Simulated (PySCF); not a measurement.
2,3,3,3-tetrafluoropropene, C3H2F4.
SMILES: `C=C(F)C(F)(F)F`

The closed-shell SCF was solved with PySCF and density fitting under several settings on one GFN2-xTB geometry (grid level 2 and gas phase unless stated).

| settings | basis functions | SCF cycles | E (Eh) | HOMO (eV) | LUMO (eV) | dipole (D) |
| --- | --- | --- | --- | --- | --- | --- |
| PBE0/pcSseg-1 | 129 | 13 | -514.3175 | -8.65 | -0.79 | 2.19 |
| wB97X-D/def2-SVPD | 168 | 13 | -514.3592 | -10.64 | 0.90 | 2.37 |
| PBE0/6-31G | 67 | 14 | -514.2200 | -8.62 | -0.71 | 2.54 |
| PBE0/6-31++G** | 138 | 14 | -514.3803 | -8.66 | -0.93 | 2.34 |
| B97-D/pcSseg-1, IEF-PCM tetrahydrofuran | 129 | 15 | -514.5500 | -7.05 | -1.48 | 2.43 |
| PBE/6-311G**, start guess sap, level shift 0.2 Eh | 138 | 14 | -514.4958 | -7.13 | -1.62 | 1.86 |

Problem. Estimate the rows for these settings: (1) PBE0/pcSseg-1, IEF-PCM dichloromethane, level shift 0.2 Eh; (2) PBE0/6-311G**; (3) PBE0/6-31G*, IEF-PCM tetrahydrofuran.

Solution. 
```
                                                  settings  basis functions  SCF cycles     E (Eh)  HOMO (eV)  LUMO (eV)  dipole (D)
PBE0/pcSseg-1, IEF-PCM dichloromethane, level shift 0.2 Eh              129          11  -514.3208      -8.42      -0.56        2.65
                                             PBE0/6-311G**              138          14  -514.4982      -8.53      -0.66        2.14
                      PBE0/6-31G*, IEF-PCM tetrahydrofuran              102          13  -514.3486      -8.05      -0.10        2.31
```

Problem. Over all rows, what range does the HOMO–LUMO gap span?

Solution. From 5.51 eV (PBE/6-311G**, start guess sap, level shift 0.2 Eh) to 11.54 eV (wB97X-D/def2-SVPD). The functional of the narrowest has no exact exchange, that of the widest range-separated exact exchange.

Problem. And the dipole moment?

Solution. From 1.86 D (PBE/6-311G**, start guess sap, level shift 0.2 Eh) to 2.65 D (PBE0/pcSseg-1, IEF-PCM dichloromethane, level shift 0.2 Eh); the largest is 1.42 times the smallest, and the median is 2.34 D.

Problem. Compare two rows with the functional PBE0: PBE0/pcSseg-1 and PBE0/6-31++G**. Which energy is lower, and by how much?

Solution. PBE0/6-31++G** (138 functions) lies 0.0628 Eh or 39 kcal/mol below PBE0/pcSseg-1 (129 functions).

B97-D and wB97X-D ran without the empirical dispersion term, which would shift the total energy alone. Cycle counts include a coarse-grid stage where the run had one. All basis functions are spherical, in the Pople sets too. The species at its GFN2-xTB geometry.

The values belong to the conformer `[CH2:1]=[C:2]([F:3])[C:4]([F:5])([F:6])[F:7]`: C1–C2–C4–F5 -120°.

Time and hardware: 9 timed runs behind this (inputs of 9 atoms) needed 8.1 to 30 s of wall time each (median 12 s), on one thread of Arm Neoverse V1 (where recorded). Of these: PBE0/6-31G* NMR shielding, 8.1 s; B97-D/pcSseg-1 NMR shielding, 8.8 s; PBE0/6-31G indirect spin-spin coupling, 12 s; PBE0/6-311G** NMR shielding, 12 s; PBE/6-311G** NMR shielding, 17 s; TDDFT wB97X-D/def2-SVPD, 30 s. Each time covers all that its run computed. Some hosts were shared with other jobs, which can slow a run.
